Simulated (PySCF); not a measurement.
Cu(Cp)(CO) (C6H5CuO), SMILES [O+]#[C-]->[Cu+].[cH-]1cccc1 (of its parts, which are bonded in the computed structure), neutral, multiplicity 1.

Geometry optimised at ωB97X-D3(BJ)/def2-SVP. The multiplicity is an assumed one; other spin states were not compared. The isomer is the one that the SMILES or the coordinates give; other isomers of the formula were not compared.

The numbers are results of B3LYP/def2-TZVP (PySCF), not measurements.

Symmetry labels are those of the subgroup Cs that the program uses (full group C5v).

Computed valence orbital energies around the gap with their symmetry:
```tsv
orbital	symmetry	energy (eV)
HOMO−7	A"	-10.27
HOMO−6	A"	-9.12
HOMO−5	A'	-9.12
HOMO−4	A'	-8.79
HOMO−3	A"	-8.79
HOMO−2	A'	-8.34
HOMO−1	A'	-6.08
HOMO	A"	-6.08
LUMO	A"	-1.53
LUMO+1	A'	-1.53
LUMO+2	A'	0.36
LUMO+3	A"	1.18
```
